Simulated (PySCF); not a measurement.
H₇FSi₃ (SMILES F[SiH]([SiH3])[SiH3]), singlet, at a GFN2-xTB geometry.

Input for PySCF:
```python
from pyscf import gto, scf, solvent

mol = gto.Mole()
mol.atom = '''
    Si    0.136387   -0.019492   -0.566080
    F    -0.056254   -1.591458   -0.958529
    Si   -1.968475    0.747346    0.020331
    Si    1.868907    0.040187    0.969230
    H     0.555819    0.495327   -1.878612
    H    -2.996230    0.573029   -1.009578
    H    -1.902558    2.182408    0.315298
    H    -2.474947    0.088961    1.229098
    H     3.124593   -0.554927    0.503965
    H     2.164207    1.432977    1.320918
    H     1.519940   -0.647224    2.216945
'''
mol.basis = '6-31g'
mol.charge = 0
mol.spin = 0
mol.verbose = 3
mol.build()

mf = scf.RHF(mol)
mf = mf.PCM()
mf.with_solvent.method = 'C-PCM'
mf.with_solvent.eps = 2.3741
mf.kernel()
```

Problem. Estimate the dipole moment that HF/6-31G, C-PCM(toluene) (PySCF) returns for this input.

Solution. 2.75 D

Problem. Give the nuclear repulsion energy at the level HF/6-31G, C-PCM(toluene).

Solution. 274.3802 Eh

Problem. What is the computed Mulliken (on the basis functions themselves) charges in atom order (HF/6-31G, C-PCM(toluene))?

Solution. Si1 0.82, F2 -0.62, Si3 0.50, Si4 0.50, H5 -0.20, H6 -0.16, H7 -0.18, H8 -0.16, H9 -0.16, H10 -0.18, H11 -0.16

Problem. Give the HOMO energy at the level HF/6-31G, C-PCM(toluene).

Solution. -10.87 eV

Problem. Give the total energy at the level HF/6-31G, C-PCM(toluene).

Solution. -970.1358 Eh

Problem. What HOMO-LUMO gap does HF/6-31G, C-PCM(toluene) give?

Solution. 13.19 eV
